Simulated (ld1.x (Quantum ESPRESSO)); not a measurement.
# PBE TM semilocal dataset for Bk (Z = 97), scalar-relativistic all-electron reference.

ld1.x (Quantum ESPRESSO) 7.5 input, shortened:

```
&input
   title='Bk', zed=97., rel=1, dft='PBE', iswitch=3,
   config='[Rn] 5f9 6d0 7s1 7p0'
 /
 &inputp
   pseudotype=1, tm=.true., lloc=3,
   nlcc=.true., new_core_ps=.true., rcore=1.05
 /
4
6S  1  0   2.00   0.00  2.18  2.18  0.0
6P  2  1   6.00   0.00  2.25  2.25  0.0
6D  3  2   0.00   0.00  3.85  3.85  0.0
5F  4  3   9.00   0.00  1.25  1.25  0.0
 &test
   configts(1)='5f9 6s2 6p6 6d0 7s1 7p0'
 /
```

Occupied shells without a wave of their own: 7s. They enter only through the test configuration that unscreens the potential, and ld1.x also counts them in the model core charge.

* Cutoffs needed: 160 Ry and 180 Ry (the cutoffs (Ry, on a coarse ladder) from which the occupation-weighted sum of valence levels, in a spherical-Bessel basis at the reference potential, stays within 10 and 1 mRy of its value at 400 Ry)
* Ghost test: no extra level below or beside the all-electron valence levels (s, p, d, f tested); the semilocal form is local in each channel, so this says nothing of the separable form that plane-wave codes build from it (spherical-Bessel basis up to 400 Ry, 20 bohr box)
* Configuration tests: 1 of 7 tests not solved or not reliable; not counted: 5f9 6s2 6p6 6d0 7s0 7p2 (solver errors, printed error -10.2 eV)

The potential misses its own reference levels by up to 2.0 eV, so it is not fit for use. ld1.x takes every shell without a wave as core, so the model core holds the 7s electrons as well and exchange and correlation see them twice. This cancels in the reference configuration, but the file is broken for other ones, and its errors say nothing about a proper core correction.

Timing: the run behind this took 2.8 s of wall time on one thread (processor not recorded).
